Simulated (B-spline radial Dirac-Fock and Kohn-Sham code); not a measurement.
# X-ray scattering factor of Xe⁵³⁺

System: xenon as Xe⁵³⁺, 1s1.

These are calculated numbers from an atomic code on a B-spline grid; the model is configuration-average Dirac-Fock orbitals. f₀ is the Fourier transform of the spherical electron density, S the Waller-Hartree incoherent function, and s = sin θ/λ. The electron scattering factor follows from the Mott-Bethe formula f_e = 0.023934 Å⁻¹·(Z − f₀)/s².

| s (Å⁻¹) | f₀ | S | f_e (Å) |
| --- | --- | --- | --- |
| 0 | 1.000 | 0.000 | – |
| 0.06 | 1.000 | 0.000 | 352.362 |
| 0.07 | 1.000 | 0.000 | 258.878 |
| 0.09 | 1.000 | 0.000 | 156.605 |
| 0.11 | 1.000 | 0.000 | 104.835 |
| 0.14 | 1.000 | 0.000 | 64.720 |
| 0.17 | 1.000 | 0.000 | 43.893 |
| 0.21 | 1.000 | 0.001 | 28.764 |
| 0.26 | 1.000 | 0.001 | 18.765 |
| 0.33 | 0.999 | 0.001 | 11.648 |
| 0.41 | 0.999 | 0.002 | 7.546 |
| 0.5 | 0.998 | 0.003 | 5.074 |
| 0.62 | 0.997 | 0.005 | 3.300 |
| 0.78 | 0.996 | 0.008 | 2.085 |
| 0.96 | 0.994 | 0.013 | 1.377 |
| 1.19 | 0.990 | 0.019 | 0.896 |
| 1.48 | 0.985 | 0.030 | 0.579 |
| 1.84 | 0.977 | 0.045 | 0.375 |
| 2.28 | 0.965 | 0.068 | 0.244 |
| 2.83 | 0.947 | 0.103 | 0.159 |
| 3.52 | 0.920 | 0.154 | 0.103 |
| 4.37 | 0.881 | 0.224 | 0.067 |
| 5.42 | 0.826 | 0.318 | 0.043 |

f₀ starts at the number of electrons, 1. The sum of ⟨r²⟩ over the electrons is 0.0009341 bohr². For an ion f_e diverges as s goes to zero, because of the net charge.
